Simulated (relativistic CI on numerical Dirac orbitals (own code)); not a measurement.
Radial Dirac CI calculation of Os XX.

Command:

```sh
python run_levels.py task.json out
```

Input:

```
atom Os  Z=76  charge=19  electrons=57
nucleus A=192  rms_radius_fm=5.4126
hamiltonian dirac-coulomb  breit=on  qed=on  c_scale=1
orbitals kli  potential=per-configuration
slater_scale 0.6
correlation none
mixing on
grid step=0.0125 r_max=10.1
scf mixing=0.4 start=green max_iterations=150 tolerance=2e-08 node_fill=0
configurations
  [Kr] 4d10 4f11
  [Kr] 4d10 4f10 5s
end
```

Output:

```
SCF 1: [Kr] 4d10 4f11
 iter      energy (Ha)   residual   last orbital (Ha)
    1    -16872.789686   6.83e+00    -46.69765
    2    -17082.252328   3.16e+00    -29.80481
    3    -17131.587767   4.86e-01    -18.80967
    4    -17133.340764   3.02e-01    -20.02240
    5    -17133.765975   4.69e-02    -19.02887
    6    -17133.786602   1.96e-03    -18.88818
    7    -17133.786605   1.10e-03    -18.87555
    8    -17133.786572   1.33e-04    -18.87866
    9    -17133.786568   1.27e-05    -18.87898
   10    -17133.786568   4.01e-07    -18.87894
   11    -17133.786568   3.46e-08    -18.87894
   12    -17133.786568   1.17e-10    -18.87894
SCF 2: [Kr] 4d10 4f10 5s
 iter      energy (Ha)   residual   last orbital (Ha)
    1    -16883.915390   6.77e+00    -30.59425
    2    -17082.904096   3.15e+00    -23.55314
    3    -17130.957608   4.68e-01    -18.38243
    4    -17132.541800   2.77e-01    -18.57000
    5    -17132.870562   6.05e-02    -18.00601
    6    -17132.894852   1.45e-02    -17.95052
    7    -17132.896667   2.56e-03    -17.92713
    8    -17132.896660   6.92e-04    -17.92905
    9    -17132.896646   2.96e-05    -17.92983
   10    -17132.896646   8.42e-06    -17.92979
   11    -17132.896646   7.11e-08    -17.92978
   12    -17132.896646   1.49e-09    -17.92978
orbital energies (Ha): 3d5/2 -88.7257  4s -40.5917  4p1/2 -36.7997  4p3/2 -33.8221  4d3/2 -27.5742  4d5/2 -27.0036  4f5/2 -19.0055  4f7/2 -18.8789
configuration averages (Ha): Dirac-Coulomb, Breit, QED
  4f11                        -17133.786568   18.809126   12.846718
  4f10 5s                     -17132.896646   18.824421   12.860030
levels: no., configuration, term, J, E (cm-1), weight
   1 4f11                   4I*  15/2             0.0  0.90
   2 4f11                   2G*  9/2          15596.1  0.41
   3 4f11                   2H*  11/2         18523.5  0.54
   4 4f11                   4I*  13/2         20709.5  0.97
   5 4f11                   2P*  3/2          24542.7  0.35
   6 4f11                   4I*  9/2          33314.2  0.35
   7 4f11                   2D*  5/2          36632.7  0.47
   8 4f11                   4G*  11/2         36977.9  0.48
   9 4f11                   4F*  7/2          38720.7  0.83
  10 4f11                   4S*  3/2          41478.4  0.46
  11 4f11                   2K*  15/2         43174.8  0.77
  12 4f11                   2G*  7/2          44486.2  0.35
  13 4f11                   4G*  9/2          46562.8  0.57
  14 4f11                   2H*  11/2         51352.8  0.52
lowest total energy -17102.404584 Ha
end: converged
```

Against the reference input this run has: Slater scale 0.6, node fill of the KLI weights 0. The reference run ends at -17102.512426 Ha with Breit and QED terms.
